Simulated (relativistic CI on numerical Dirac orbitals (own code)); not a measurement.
# Electric-dipole transitions in Rf CIII

Computed by Dirac-Coulomb-Breit CI, KLI orbitals optimised for each configuration, model QED, unscaled Slater integrals (own radial code, finite nucleus).

Configurations in the expansion: 1s², 1s2s, 1s2p, 1s3s, 1s3p, 1s3d, 1s4s, 1s4p, 1s4d, 1s4f, 1s5s, 1s5p, 1s5d, 1s5f, 1s5g, 1s6s, 1s6p, 1s6d, 2s². Levels of other configurations are missing.

```csv
λ vac (nm),Lower,Upper,A (s⁻¹),log gf,S velocity/length
0.04311,1s2p ³P°1 [3],1s3d ³D2 [13],7.60e+15,0.02,1.00
0.05853,1s2p ³P°2 [6],1s3d ³D3 [16],7.10e+15,0.41,1.00
0.05871,1s2p ¹P°1 [7],1s3d ¹D2 [17],6.37e+15,0.22,1.00
0.15010,1s2s ³S1 [2],1s2p ³P°2 [6],3.79e+14,-0.19,1.01
0.16204,1s3p ³P°2 [12],1s4d ³D3 [27],7.74e+14,0.33,1.00
0.16216,1s3d ³D2 [13],1s4f ³F°3 [26],1.55e+15,0.63,1.00
0.16237,1s3d ³D1 [14],1s4f ³F°2 [28],1.39e+15,0.44,1.00
0.17228,1s3d ³D3 [16],1s4f ³F°4 [30],1.54e+15,0.79,1.00
0.17241,1s3d ¹D2 [17],1s4f ¹F°3 [31],1.47e+15,0.66,1.00
0.34842,1s4p ³P°2 [22],1s5d ³D3 [41],1.57e+14,0.30,1.00
0.34868,1s4d ³D2 [23],1s5f ³F°3 [40],2.76e+14,0.55,1.00
0.34907,1s4d ³D1 [24],1s5f ³F°2 [42],2.49e+14,0.36,1.00
0.36745,1s4f ³F°3 [26],1s5g ³G4 [44],4.76e+14,0.94,1.00
0.36747,1s4d ³D3 [27],1s5f ³F°4 [45],2.91e+14,0.72,1.00
0.36761,1s4f ³F°2 [28],1s5g ³G3 [46],4.53e+14,0.81,1.00
0.36772,1s4d ¹D2 [29],1s5f ¹F°3 [47],2.77e+14,0.59,1.00
0.37615,1s4f ³F°4 [30],1s5g ³G5 [48],4.77e+14,1.05,1.00
0.37627,1s4f ¹F°3 [31],1s5g ¹G4 [49],4.64e+14,0.95,1.00
0.50512,1s3s ³S1 [8],1s3p ³P°2 [12],6.21e+13,0.07,1.01
1.2206,1s4s ³S1 [18],1s4p ³P°2 [22],1.51e+13,0.23,1.01
```

Terms are leading LS components. Brackets give the number of a level in order of energy, since labels repeat. The list gives strong lines, with weight on those to low levels, among the lowest 59 of 60 levels, so that lines to higher ones, which can be the strongest, are missing. Levels whose partners in the same complex of configurations lie outside the list can be far off, and so can their lines. Rates are taken at the computed energies, electric ones in the length gauge. A velocity-to-length ratio far from 1 marks an uncertain rate.

At this charge energies of transitions that change n are usually good to better than 1 %, and those within a shell (Δn = 0) to a few per cent.

LS names give the leading component of a level, which can be under half, so a name can repeat, a term be missing and a line seem to break the LS rules.

A run of the calculation behind this took 2.7 s on one thread (processor not recorded).
